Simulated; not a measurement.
Pulling on the Ga1–H2 bond in GaH3O (SMILES [OH][GaH2]) (multiplicity 1 held, fragments rigid). Energies count from the point at 1.556 Å.
Geometry at that point (charge 0, multiplicity 1):
```tsv
atom	x (Å)	y (Å)	z (Å)
Ga	-0.2252	-0.2844	0.0258
H	0.0603	-1.2972	1.1723
H	-1.3595	-0.3087	-1.0529
O	0.9382	1.0873	-0.0240
H	0.7756	1.7230	-0.7275
```

Restricted levels (R-, RO-) in cc, def2 and unpolarised 6-31G sets keep to the state of the molecule at rest. U- levels take the lowest unrestricted solution at each point, which mixes spins at long bonds. Curves can end on different states.

Cores are frozen in the correlated methods. Filled d and f shells under p-block atoms count as core.

Codes used: unnamed code (Gaussian orbitals).

One of these levels gives 3.393 eV for the energy at R = 4.980 Å. Which?
(A) U-MP2/cc-pVDZ
(B) U-HF/cc-pVDZ
(C) R-CCSD/cc-pVDZ
(D) R-MP2/cc-pVDZ

A, U-MP2/cc-pVDZ. The others give 2.824 (U-HF/cc-pVDZ), 4.884 (R-MP2/cc-pVDZ), 3.835 (R-CCSD/cc-pVDZ). At this long bond R-CCSD ends too high, and R-MP2 far more so, which is a failure of these methods on a closed-shell reference and not the bond's true energy.

Doubts at one or more of the structures used: a spin-contaminated determinant (U-HF/cc-pVDZ, U-MP2/cc-pVDZ); a restricted determinant that unrestricted orbitals would lower (R-MP2/cc-pVDZ, R-CCSD/cc-pVDZ); other coupled-cluster roots lie near (R-CCSD/cc-pVDZ); T1 above 0.05 (R-CCSD/cc-pVDZ).

The program is a code for electronic structure.
